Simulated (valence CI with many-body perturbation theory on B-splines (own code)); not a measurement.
# Basis-set convergence for Ac⁶⁸⁺

Calculated by configuration interaction combined with many-body perturbation theory (CI+MBPT): three valence electrons over a frozen Dirac-Fock core [Ar], a basis of 7 s, 7 p, 8 d, 6 f, 4 g, 1 h functions for each j, with the one-electron correlation potential Σ1, the two-electron term Σ2, the three-electron term Σ3, Breit, model QED; selected CI, second order for the rest, scaled by the run's own slope (own B-spline code, finite nucleus).

No measured spectrum was set against this ion. As an estimate, large intervals hold to a few tenths of a per cent, small ones and those within an open d or f shell to about a per cent. The list stops below the first excitations out of the core. Only levels of the ground parity were solved; by the run's estimate the other parity begins above the list, which can be wrong where configurations are misplaced.

The reference run has the lowest level (3d3/2^3) J=3/2 and an ionisation energy of 8123.08 eV. Its largest variational space holds 4345 state functions.

Levels are named by their leading jj configuration (3d3/2^4 stands for four electrons in 3d with j = 3/2), which in mixed levels can hold well under half, so a name can repeat and another be missing. Letters in brackets count levels of one name in rising energy.

Changed runs:
A. basis 6 s, 6 p, 5 d, 5 f, 1 g
B. basis 5 s, 5 p, 4 d, 4 f

Excitation energies of the reference run in cm⁻¹, and shifts in cm⁻¹:

| Level | Reference | A | B |
| --- | --- | --- | --- |
| (3d3/2^2 3d5/2) J=5/2 [a] | 1335790 | -254 | -453 |
| (3d3/2^2 3d5/2) J=3/2 | 1396900 | -151 | -153 |
| (3d3/2^2 3d5/2) J=9/2 | 1426460 | +86 | +290 |
| (3d3/2^2 3d5/2) J=7/2 | 1437700 | +34 | +156 |
| (3d3/2^2 3d5/2) J=1/2 | 1452220 | -2.9 | +154 |
| (3d3/2^2 3d5/2) J=5/2 [b] | 1706930 | +295 | +704 |
| Ionisation energy (eV) | 8123.08 | -0.07 | -0.11 |

Timing: 3 timed runs behind this needed 15 to 21 s of wall time each, on one thread of AMD EPYC 7R43 (Zen 3). The hosts were shared with other jobs.
